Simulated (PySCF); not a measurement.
C₃H₂F₂O. Atoms are numbered in the order given.

```xyz
8

F     -1.1380     0.0227     1.0767
C     -0.3531     0.0635     0.0000
F     -1.1380     0.0227    -1.0767
C      0.8160     1.0304     0.0000
C      1.5813    -0.0672     0.0000
O      0.5816    -1.0402     0.0000
H      0.9330     2.1090     0.0000
H      2.6329    -0.3556     0.0000
```

Coordinates come from a B3LYP-D3(BJ)/def2-SVP optimisation.

These are M06-2X/def2-TZVP in PySCF values and carry that method's errors.

ESP charges are fitted to the potential on shells at 1.4 to 2.0 van der Waals radii. Atomic charges (e):

```json
[
 {"atom": "F1", "Mulliken": "-0.17", "ESP fit": "-0.23", "Löwdin": "0.20"},
 {"atom": "C2", "Mulliken": "0.52", "ESP fit": "0.82", "Löwdin": "-0.57"},
 {"atom": "F3", "Mulliken": "-0.17", "ESP fit": "-0.23", "Löwdin": "0.20"},
 {"atom": "C4", "Mulliken": "-0.28", "ESP fit": "-0.60", "Löwdin": "-0.15"},
 {"atom": "C5", "Mulliken": "?", "ESP fit": "0.14", "Löwdin": "-0.17"},
 {"atom": "O6", "Mulliken": "?", "ESP fit": "-0.37", "Löwdin": "0.21"},
 {"atom": "H7", "Mulliken": "0.17", "ESP fit": "0.28", "Löwdin": "0.14"},
 {"atom": "H8", "Mulliken": "?", "ESP fit": "0.19", "Löwdin": "0.14"}
]
```

**Question.** Some entries are withheld; supply them. (An estimate is asked for; the answer gives what the named calculation found.)

**Answer.** 
- C5, Mulliken: 0.06
- O6, Mulliken: -0.28
- H8, Mulliken: 0.17

Computed Mayer and Wiberg (Löwdin basis) orders of the bonds:
| bond | Mayer | Wiberg |
|---|---|---|
| F1–C2 | 1.12 | 1.78 |
| C2–F3 | 1.12 | 1.78 |
| C2–C4 | 1.01 | 1.12 |
| C4–C5 | 1.89 | 2.00 |
| C2–O6 | 0.99 | 1.32 |
| C5–O6 | 1.01 | 1.47 |
| C4–H7 | 0.94 | 0.88 |
| C5–H8 | 0.93 | 0.89 |
